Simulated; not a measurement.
C5H5NOSi: where a starting geometry ends

The starting geometry of this gas-phase singlet was optimised with GFN2-xTB; its bonds are those of `N#CC1=CO[SiH2]C=C1`.

```yaml
atoms:
  - { symbol: C, position_ang: [-0.8174, -0.2621, -2.1285] }
  - { symbol: C, position_ang: [-0.5797, 0.4881, -0.9570] }
  - { symbol: C, position_ang: [0.0761, 1.6678, -1.0569] }
  - { symbol: C, position_ang: [-0.8957, 0.5563, 1.4812] }
  - { symbol: C, position_ang: [-1.0592, -0.0574, 0.3005] }
  - { symbol: N, position_ang: [-1.0272, -0.8914, -3.0640] }
  - { symbol: O, position_ang: [0.3619, 2.4630, -0.0445] }
  - { symbol: Si, position_ang: [-0.0084, 2.2011, 1.5540] }
  - { symbol: H, position_ang: [0.4163, 2.0401, -2.0183] }
  - { symbol: H, position_ang: [-0.8450, 3.3373, 1.9357] }
  - { symbol: H, position_ang: [1.2816, 2.1728, 2.2411] }
  - { symbol: H, position_ang: [-1.2840, 0.0760, 2.3670] }
  - { symbol: H, position_ang: [-1.5676, -1.0119, 0.2280] }
```

Q: Where would you expect an optimisation with B3LYP/def2-SVP to take it?

A: It keeps its bonds, and is `N#CC1=CO[SiH2]C=C1`.

The energy falls by 0.15 eV over 7 steps:

| step | E − E(last) (eV) |
| --- | --- |
| 1 | 0.150 |
| 2 | 0.019 |
| 3 | 0.003 |
| 4 | 0.000 |
| 5 | 0.000 |
| 6 | 0.000 |
| 7 | 0.000 |

Final geometry (Å):

```xyz
13

C    -0.8271   -0.2873   -2.1729
C    -0.5839    0.4738   -0.9842
C     0.0811    1.6643   -1.1004
C    -0.8894    0.5706    1.5004
C    -1.0537   -0.0473    0.3050
N    -1.0332   -0.9179   -3.1272
O     0.3724    2.4674   -0.0870
Si   -0.0117    2.1989    1.5691
H     0.4231    2.0354   -2.0724
H    -0.8348    3.3514    2.0280
H     1.2682    2.2049    2.3297
H    -1.2874    0.0766    2.3930
H    -1.5721   -1.0112    0.2574
```

The end wasn't checked by frequencies. Run with an electronic-structure code, 13 s on 4 threads of Arm Neoverse V2, with other jobs on the host.
